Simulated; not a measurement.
## Reading a saddle point

A first-order saddle point of CH$_{7}$GaO$_{2}$, singlet, PBE0-D4/def2-TZVP, with one imaginary mode of 873i cm⁻¹:

```json
{"atom": "Ga1", "x (Å)": "-0.8665", "y (Å)": "-0.4516", "z (Å)": "-1.0918"}
{"atom": "O2", "x (Å)": "0.4354", "y (Å)": "-1.7739", "z (Å)": "-0.3681"}
{"atom": "H3", "x (Å)": "-0.6501", "y (Å)": "-0.2953", "z (Å)": "-2.6295"}
{"atom": "H4", "x (Å)": "-2.1841", "y (Å)": "-0.4961", "z (Å)": "-0.2568"}
{"atom": "H5", "x (Å)": "0.8132", "y (Å)": "-0.6956", "z (Å)": "-0.0178"}
{"atom": "O6", "x (Å)": "0.5202", "y (Å)": "0.5080", "z (Å)": "-0.0835"}
{"atom": "C7", "x (Å)": "0.2718", "y (Å)": "1.2010", "z (Å)": "1.1181"}
{"atom": "H8", "x (Å)": "1.0275", "y (Å)": "-2.1908", "z (Å)": "-0.9985"}
{"atom": "H9", "x (Å)": "-0.4216", "y (Å)": "0.6592", "z (Å)": "1.7725"}
{"atom": "H10", "x (Å)": "1.2124", "y (Å)": "1.3527", "z (Å)": "1.6549"}
{"atom": "H11", "x (Å)": "-0.1582", "y (Å)": "2.1824", "z (Å)": "0.9004"}
```

Program: an electronic-structure code. Basis: def2-TZVPP and def2-QZVPP. Cores are frozen in the correlated methods. Filled d shells of the heavier atoms are correlated. The def2 sets are not built for correlating such inner shells, so the correlated values are less sure here. Extrapolation: Hartree–Fock as exp(−7.88 √X), correlation as X^−2.97.

(1) Which contacts change along the imaginary mode, and what lies on either side? (A judgement: the text doesn't fix the answer.)

(2) Which side is lower, and how far does the saddle lie above each? (An estimate is asked for; the value comes from the calculation.)

No T1 diagnostic of these runs exceeds 0.013.

Results:

(1) By the calculation: The step is GaH₃O ([OH][GaH2]) + CH₄O ([CH3][OH]) → CH₅GaO ([CH3][O][GaH2]) + H₂O (still joined by a long Ga–O bond), with the molecules in contact on both sides. Shortening one way: Ga1–O6, O2–H5; lengthening the same way: Ga1–O2, H5–O6.
```json
{"pair": "Ga1–O6", "one side (Å)": "2.13", "saddle (Å)": "1.96", "other side (Å)": "1.85"}
{"pair": "O2–H5", "one side (Å)": "1.98", "saddle (Å)": "1.20", "other side (Å)": "0.98"}
{"pair": "Ga1–O2", "one side (Å)": "1.84", "saddle (Å)": "1.99", "other side (Å)": "2.14"}
{"pair": "H5–O6", "one side (Å)": "0.98", "saddle (Å)": "1.24", "other side (Å)": "1.89"}
```

(2) Computed: The side with Ga1–O2, H5–O6 short is lower by 0.142 eV; the saddle lies 0.377 eV above it and 0.235 eV above the other (CCSD(T) at an estimated basis limit (MP2 extrapolated from triple and quadruple zeta, plus CCSD(T) − MP2 in triple zeta); electronic energies).

Labels in which every atom is bracketed show which atoms are joined, not bond orders.

For scale, one of the runs: CCSD(T)/def2-TZVPP, 239 basis functions, launched by `dft run in.yaml --threads 8 --pin off --events-out ev --progress --plain --max-ram 19148MiB`. Time: 58 s of wall clock on 8 CPU threads of an Intel Xeon Platinum 8488C; the host was shared. Peak host memory: 4.8 GiB.
